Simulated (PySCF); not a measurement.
Br2GaH. Atoms are numbered in the order given.

```xyz
4

Ga     0.0000     0.0000    -0.8134
H      0.0000     0.0000    -2.3597
Br     0.0000    -1.9180     0.3940
Br     0.0000     1.9180     0.3940
```
Charge 0, spin multiplicity 1.

The structure is a stationary point at ωB97X-D3(BJ)/def2-SVP. The structure was generated by enumeration; whether it is a known compound was not checked.

Method: PySCF with B3LYP/def2-TZVPD.

Mulliken values depend strongly on the basis, most of all with diffuse functions as here. Atomic charges (e):

```
atom  Mulliken    IAO  meta-Löwdin
----  --------  -----  -----------
Ga1       0.62   0.57            …
H2       -0.11  -0.12            …
Br3      -0.26  -0.22            …
Br4      -0.26  -0.22            …
```

### Question
Fill in the missing entries. (Estimate from the structure and the level; the computed values follow.)

### Answer

- Ga1, meta-Löwdin: 0.51
- H2, meta-Löwdin: -0.05
- Br3, meta-Löwdin: -0.23
- Br4, meta-Löwdin: -0.23
